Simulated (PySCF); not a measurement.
Intended: HO$_{3}$S (SMILES O=S(=O)=[OH+]), charge +1, singlet, geometry from GFN2-xTB, BHANDHLYP/6-31G (PySCF).

Input for PySCF:
```python
from pyscf import gto, scf, dft

mol = gto.Mole()
mol.atom = '''
    O    -0.614047    1.192165   -0.514876
    S    -0.120925   -0.004792   -0.000415
    O    -0.796444   -1.124718    0.458048
    O     1.393316   -0.123636    0.080167
    H     2.072202    0.526183   -0.180072
'''
mol.basis = '6-31g'
mol.charge = 1
mol.spin = 0
mol.verbose = 4
mol.build()

mf = dft.RKS(mol)
mf.xc = '0.5*HF + 0.5*B88 + LYP'
mf.kernel()
```

What the program printed (banner, timings and long lists left out):

```
[INPUT] Symbol           X                Y                Z      unit          X                Y                Z       unit  Magmom
[INPUT]  1 O     -0.614047000000   1.192165000000  -0.514876000000 AA   -1.160380657611   2.252865345292  -0.972974628112 Bohr   0.0
[INPUT]  2 S     -0.120925000000  -0.004792000000  -0.000415000000 AA   -0.228515131613  -0.009055567589  -0.000784236342 Bohr   0.0
[INPUT]  3 O     -0.796444000000  -1.124718000000   0.458048000000 AA   -1.505061033553  -2.125408987369   0.865585271905 Bohr   0.0
[INPUT]  4 O      1.393316000000  -0.123636000000   0.080167000000 AA    2.632985644974  -0.233638179137   0.151493674228 Bohr   0.0
[INPUT]  5 H      2.072202000000   0.526183000000  -0.180072000000 AA    3.915894254776   0.994341761402  -0.340286762703 Bohr   0.0

nuclear repulsion = 193.919763096571
number of shells = 24
number of NR pGTOs = 116
number of NR cGTOs = 42
basis = 6-31g
ecp = {}

******** <class 'pyscf.dft.rks.RKS'> ********
method = RKS
initial guess = minao
damping factor = 0
level_shift factor = 0
DIIS = <class 'pyscf.scf.diis.CDIIS'>
diis_start_cycle = 1
diis_space = 8
diis_damp = 0
SCF conv_tol = 1e-09
SCF conv_tol_grad = None
SCF max_cycles = 50
direct_scf = True
direct_scf_tol = 1e-13
XC library pyscf.dft.libxc version 7.1.2
    S. Lehtola, C. Steigemann, M. J. T. Oliveira, and M. A. L. Marques,  SoftwareX 7, 1–5 (2018)
XC functionals = 0.5*HF + 0.5*B88 + LYP
Traceback (most recent call last):
  File "input.py", line 19, in <module>
  File "<string>", line 2, in kernel
  File "site-packages/pyscf/scf/hf.py", line 2089, in scf
  File "site-packages/pyscf/dft/rks.py", line 556, in dump_flags
  File "site-packages/pyscf/dft/rks.py", line 367, in dump_flags
  File "site-packages/pyscf/dft/libxc.py", line 301, in xc_reference
  File "site-packages/pyscf/dft/libxc.py", line 1435, in _get_xc
  File "site-packages/pyscf/dft/libxc.py", line 1426, in _get_system_xc
  File "site-packages/pyscf/dft/libxc.py", line 1279, in __init__
  File "site-packages/pyscf/dft/libxc.py", line 686, in parse_xc
  File "site-packages/pyscf/dft/libxc.py", line 637, in parse_token
KeyError: "LibXCFunctional: name 'LYP' not found."
```

Question: Why isn't this the intended calculation, and what should change?

Answer: The text has no comma between exchange and correlation. The program stops before any SCF cycle: `KeyError: "LibXCFunctional: name 'LYP' not found."`. Mend: '0.5*HF + 0.5*B88, LYP'.
```diff
 mf = dft.RKS(mol)
-mf.xc = '0.5*HF + 0.5*B88 + LYP'
+mf.xc = 'bhandhlyp'
 mf.kernel()
```
The mended run converges to -623.47407 Eh.
